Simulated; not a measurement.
Q: These are the eigenvalues of the occupied orbitals of an atom or ion with whole-number occupations (Ry). All-electron calculation, scalar-relativistic Kohn-Sham, TASK exchange with Perdew-Wang LDA correlation, spin-polarised, spherical densities, finite nucleus; meta-GGA in the generalised Kohn-Sham scheme; Fermi nuclear charge, rms radius of each element as measured or else 0.836 A^(1/3) + 0.57 fm. Program: a radial shooting solver on a logarithmic mesh with Libxc functionals.

| orbital | eigenvalue |
|---|---|
| 1s down | -11037.05 |
| 1s up | -11037.05 |
| 2s up | -2157.022 |
| 2s down | -2157.021 |
| 2p up | -1717.881 |
| 2p down | -1717.879 |
| 3s up | -566.0090 |
| 3s down | -565.9536 |
| 3p up | -446.6531 |
| 3p down | -446.5929 |
| 3d up | -358.9961 |
| 3d down | -358.9473 |
| 4s up | -155.7514 |
| 4s down | -155.7176 |
| 4p up | -116.8041 |
| 4p down | -116.7773 |
| 4d up | -83.26707 |
| 4d down | -83.23522 |
| 4f up | -49.75972 |
| 4f down | -49.70421 |
| 5s up | -39.14141 |
| 5s down | -39.00083 |
| 5p up | -26.53018 |
| 5p down | -26.34644 |
| 5d up | -14.81614 |
| 5d down | -14.59952 |
| 6s up | -8.25124 |
| 6s down | -8.08492 |
| 6p up | -5.00027 |
| 6p down | -4.88689 |
| 5f up | -3.94816 |
| 5f down | -3.72570 |
| 7s up | -2.16181 |
| 7s down | -2.14424 |

Which element is it, and in what charge state? The configuration may be excited. Open shells, if any, are filled with parallel spins first.

A: Z = 102, nobelium, charge +3: No3+ in [Rn] 5f11 7s2. The list shows which subshells hold electrons but not how many an open one holds; the 1s level, -5518.5 hartree, gives Z - s = 105.1 by -(Z - s)^2/2, which with screening and relativity narrows Z to a few neighbours, and the depths of the outer levels then fix element, charge and occupations together.

Run time: the calculation behind this took 0.45 s (wall time) on one thread (processor not recorded).
